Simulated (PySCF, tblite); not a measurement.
Isomers of C6H9PSi. Computed values, GFN2-xTB/tblite, gas phase, harmonic and unscaled. This tight-binding method is rough: wavenumbers can miss measured ones by several per cent, in bad cases by 10 to 20. Modes of hydrogen on phosphorus and silicon can be 10 to 20 % off. One conformer each.

Electronic energies: PBE0/pcSseg-1 single points on the GFN2-xTB geometries (PySCF, gas phase).

| SMILES | electronic energy, lowest = 0 (kcal/mol) |
| --- | --- |
| Cc1cc([SiH3])ccp1 | 6.9 |
| C#CP1CC=C([SiH3])C1 | 54.9 |
| [SiH3]Pc1ccccc1 | 0.0 |
| Cc1cccc([SiH3])p1 | 5.4 |

Problem. How do GFN2-xTB zero-point energies change the relative energies?

Solution. 
```tsv
SMILES	ZPE (kcal/mol)	of it from modes above 1550 cm⁻¹	electronic (kcal/mol)	with ZPE, lowest = 0 (kcal/mol)	lowest mode (cm⁻¹)	rings
[SiH3]Pc1ccccc1	75.9	39.4	0.0	0.0	37	1
Cc1cccc([SiH3])p1	76.9	37.8	5.4	6.3	8i	1
Cc1cc([SiH3])ccp1	76.8	37.8	6.9	7.8	15i	1
C#CP1CC=C([SiH3])C1	74.9	41.2	54.9	53.9	50	1
```

The zero-point energies span 2.0 kcal/mol, from `C#CP1CC=C([SiH3])C1` to `Cc1cccc([SiH3])p1`. Slightly imaginary modes are left out of the zero-point energy: `Cc1cccc([SiH3])p1` 7.8i cm⁻¹ and `Cc1cc([SiH3])ccp1` 14.9i cm⁻¹. The order is unchanged.

Problem. And how do the electronic energies of GFN2-xTB itself compare?

Solution. `[SiH3]Pc1ccccc1` 0.0; `Cc1cccc([SiH3])p1` 13.2; `Cc1cc([SiH3])ccp1` 11.7; `C#CP1CC=C([SiH3])C1` 52.1 kcal/mol, lowest = 0. Against the energies above, taken from the same isomer `[SiH3]Pc1ccccc1`, the largest difference is 7.8 kcal/mol.

Wall-clock times with 17 atoms in the input, where recorded: PBE0/pcSseg-1 NMR shielding in PySCF (4 runs), 26 to 94 s each. They ran on one thread of Arm Neoverse V2 or Intel Xeon Platinum 8488C (where recorded). Some hosts were shared, so the times are rough.
